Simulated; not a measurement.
Results of a calculation; reference values are marked as such.
Bh3+, configuration [Xe] 4f14 5d10 5f14 6s1 6p6 6d4 7d1 (not the ground configuration). Level of theory: scalar-relativistic Kohn-Sham, BLYP, spin-unpolarised, spherical densities, finite nucleus; Fermi nuclear charge, rms radius 5.97 fm (estimated from 0.836 A^(1/3) + 0.57 fm) (a radial shooting solver on a logarithmic mesh with Libxc functionals).

Normalised radial functions P(r) = r R(r), r in bohr:

```
   r/bohr * 6s, o 5f (the largest magnitude, 1.19, reaches the edge; | marks zero, & curves that meet)
 0.001242                             o  *
 0.001724                             o   *
 0.002393                             o   *
 0.003322                             o   *
 0.004575                             o   *
 0.006351                             o  *
 0.008816                             o *
  0.01224                            *o
  0.01685                          *  o
   0.0234                        *    o
  0.03248                        *    |o
  0.04509                            *|o
  0.06209                             |  o *
  0.08619                             |      o*
   0.1196                             | *        o
   0.1661                    *        |              o
   0.2287                     *       |            o
   0.3175                             |o      *
   0.4408             o               |              *
   0.6119  o                     *    |
   0.8494    &                        |
     1.17     *       o               |
    1.624                  *   o      |
    2.254                           & |
    3.129                             &
    4.309                             &
    5.982                             &
    8.304                             &
    11.53                             &
```

6s: eigenvalue -136.07 eV, 5 radial nodes at r = 0.0113, 0.0488, 0.127, 0.275, 0.578 bohr, <r> = 1.04 bohr, 90 % of the charge inside 1.47 bohr. 5f: eigenvalue -75.525 eV, 1 radial node at r = 0.326 bohr, <r> = 0.820 bohr, 90 % of the charge inside 1.25 bohr.

Cost: the calculation behind this took 0.24 s on one thread (processor not recorded).
